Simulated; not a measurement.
System: CH3I2Si, charge 0, multiplicity 2. SMILES: I[Si](I)C
Coordinates optimised at B3LYP-D3(BJ)/def2-TZVP:
```xyz
7

C     -2.5572    -0.2363    -0.1983
Si    -0.7695    -0.0419    -0.7493
I      0.5229    -2.0036     0.0267
I      0.1344     2.0569     0.1986
H     -2.6045    -0.2869     0.8910
H     -3.1434     0.6177    -0.5403
H     -2.9738    -1.1541    -0.6153
```
Charge 0, spin multiplicity 2.

Wanted: atomisation energy, in kcal/mol. Conventions: spin-orbit terms left out; UHF or UKS for open shells; dispersion terms only where a functional's name holds one; atomisation electronic, to ground-state atoms; STO-3G and 3-21G all-electron and non-relativistic; def2 sets with scalar-relativistic core potentials past Kr. Ab initio and DFT rows: single points at B3LYP-D3(BJ) geometries.

```tsv
species	coefficient	E at HF/3-21G, Eh	E at wB97M-V/def2-TZVPD, Eh
C[Si](I)I	-1	-14102.52226	-924.81926
C atom	+1	-37.48107	-37.84643
H atom	+3	-0.49620	-0.49411
I atom	+2	-6887.84045	-297.66509
Si atom	+1	-287.34443	-289.35271
```

 1 Eh = 627.5095 kcal/mol.

Q: Work the quantity out at each level.

A: 
- HF/3-21G: the sum of coefficient times E is 0.52726 Eh, or 330.86 kcal/mol. Result: 330.9 kcal/mol.
- wB97M-V/def2-TZVPD: the sum of coefficient times E is 0.80761 Eh, or 506.78 kcal/mol. Result: 506.8 kcal/mol.
